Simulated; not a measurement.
`O[SiH2][SiH2][ZnH]` + `O[SiH3]` → `O[SiH2][SiH2]O[SiH3]` + `[ZnH2]`  (cleavage of the Si–Zn bond)

Program: an electronic-structure code. Geometries: PBE0-D4/def2-TZVP. ΔE: electronic, gas phase. CBS: MP2 limit from def2 TZ/QZ plus the TZ coupled-cluster correction, frozen cores. Functionals use def2-TZVPP. HSE06 is defined as in plane-wave codes. Scalar relativity is left out up to krypton. Each species was taken in one conformer, which may not be the lowest.

`O[SiH2][SiH2][ZnH]`:

Cartesian coordinates in Å:
```
O 1.164 -1.789 -0.737
Si 0.230 -0.549 -1.313
Si -0.029 1.195 0.234
Zn -0.871 0.500 2.345
H 0.812 -2.313 -0.017
H 0.924 -0.090 -2.544
H -1.129 -1.042 -1.692
H 1.284 1.889 0.397
H -0.964 2.181 -0.390
H -1.421 0.017 3.718
```

`O[SiH3]`:

Cartesian coordinates in Å:
```
O 1.174 0.482 0.179
Si -0.279 -0.197 -0.199
H 1.248 0.945 1.014
H -0.684 -1.222 0.801
H -0.098 -0.832 -1.525
H -1.361 0.824 -0.271
```

`O[SiH2][SiH2]O[SiH3]`:

Cartesian coordinates in Å:
```
O -0.312 -1.030 2.018
Si -1.426 -0.017 1.331
Si -1.131 0.106 -1.003
O 0.438 0.483 -1.343
Si 1.985 0.189 -0.923
H 0.611 -0.778 1.941
H -2.757 -0.586 1.662
H -1.338 1.355 1.914
H -1.467 -1.193 -1.652
H -1.990 1.160 -1.606
H 2.108 0.157 0.566
H 2.842 1.277 -1.448
H 2.438 -1.121 -1.455
```

`[ZnH2]`:

Z-matrix (Å, degrees):
```
Zn
H 1 1.544
H 1 1.544 2 180.0
```

```
             level  ΔE (kJ/mol)  difference from CCSD(T)/CBS
         revPBE-D4        -48.9                         13.7
      CAM-B3LYP-D4        -77.1                        -14.5
           ωB97X-V        -67.4                         -4.8
            B2PLYP        -66.2                         -3.6
            revPBE        -35.5                         27.1
            r2SCAN        -58.4                          4.2
             HSE06        -45.6                         17.0
           LC-ωPBE        -58.7                          3.9
   CCSD/def2-TZVPP        -68.4                         -5.8
SCS-MP2/def2-QZVPP        -73.3                        -10.7
       CCSD(T)/CBS        -62.6                            0
```

Question: What do rigid-rotor, harmonic-oscillator terms from PBE0-D4/def2-TZVP frequencies (298.15 K, 1 bar) make of the CCSD(T)/CBS value? (Estimate.)

Answer: the program gave: ΔZPE = -6.1 kJ/mol, ΔH = -68.6 kJ/mol, ΔS = -26 J/(mol·K), ΔG = -61.0 kJ/mol. Modes under 50 cm⁻¹ make the entropy rough.

Largest T1 diagnostic among the species: 0.016.

At CCSD(T), def2-SVP lies +11.2 kJ/mol from the extrapolated value and def2-TZVPP −3.1 kJ/mol. In def2-TZVPP, CCSD(T) changes the Hartree–Fock value by +19.5 kJ/mol (the triples alone add +2.7 kJ/mol) and MP2 by +16.8 kJ/mol.

Wall-clock times of runs on species here (3 to 13 atoms): revPBE-D4/def2-TZVPP single point (4 runs), 0.65 to 3.3 s each; PBE0-D4/def2-TZVPP single point (4 runs), 0.75 to 7 s each; CAM-B3LYP-D4/def2-TZVPP single point (4 runs), 0.85 to 7.5 s each; wB97X-V/def2-TZVPP single point (4 runs), 1.9 to 12 s each; PBE0-D4/def2-TZVP relaxation (4 runs), 3.4 s to 3.7 min each; CCSD(T)/def2-TZVPP single point (2 runs), 5.5 s to 6 min each. They ran on 2 to 4 threads of Arm Neoverse V1 (where recorded). Some hosts were shared with other jobs. The program was a development build.
